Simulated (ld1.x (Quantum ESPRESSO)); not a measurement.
## Configuration tests for Bk (ultrasoft)

| Property | Result |
| --- | --- |
| Element | Bk (Z = 97) |
| Generator | ld1.x (Quantum ESPRESSO) 7.5 |
| Type | ultrasoft |
| Functional | PBE |
| Relativity | scalar-relativistic |
| Frozen core | [Xe] 4f14 5d10 |
| Valence charge | 19 |
| Reference configuration | 5f8 6s2 6p6 6d1 7s2 7p0 |
| Partial waves | 6s (bound): rcut 1.65, rcutus 2.15 bohr; 7s (bound): rcut 1.65, rcutus 2.15 bohr; 6p (bound): rcut 2.15, rcutus 2.75 bohr; 7p (bound, empty): rcut 2.15, rcutus 2.75 bohr; 6d (bound): rcut 2.35, rcutus 2.50 bohr; 6d channel at 0.4 Ry: rcut 2.35, rcutus 2.50 bohr; 5f (bound): rcut 1.25, rcutus 1.55 bohr; 5f channel at 0.2 Ry: rcut 1.25, rcutus 1.55 bohr |
| Local potential | all-electron potential smoothed inside 1.30 bohr (lloc = -1) |
| Core correction | none |
| Augmentation charge | PSQ, radius 1.00 bohr |

Energies are relative to the spin-unpolarised reference configuration 5f8 6s2 6p6 6d1 7s2 7p0; without spin polarisation the order of configurations can differ from experiment.

Its overlap operator is not positive definite in a basis up to 400 Ry (lowest eigenvalue p -0.39), so the file is unfit for use: the generalised eigenproblem breaks down once the basis is large enough, and its test numbers describe a broken file.

```tsv
valence configuration	charge	ΔE all-electron (eV)	error AE − PS (meV)
5f9 6s2 6p6 6d0 7s2 7p0	0	-4.216	-159
5f9 6s2 6p6 6d0 7s1 7p0	+1	2.308	-157
5f9 6s2 6p6 6d0 7s0 7p0	+2	14.487	-134
5f8 6s2 6p6 6d0 7s0 7p0	+3	39.089	-92
5f7 6s2 6p6 6d0 7s0 7p0	+4	78.702	-1083
5f9 6s2 6p6 6d1 7s1 7p0	0	-1.172	-198
5f9 6s2 6p6 6d0 7s1 7p1	0	-1.026	-157
```

Note: ghost state, extra bound levels that the all-electron valence spectrum of the same l lacks: s at -122.0 eV (p not tested). A true bound ghost makes a file unfit for plane-wave use.

Cost: the run behind this took 3.7 s of wall time on one thread (processor not recorded).
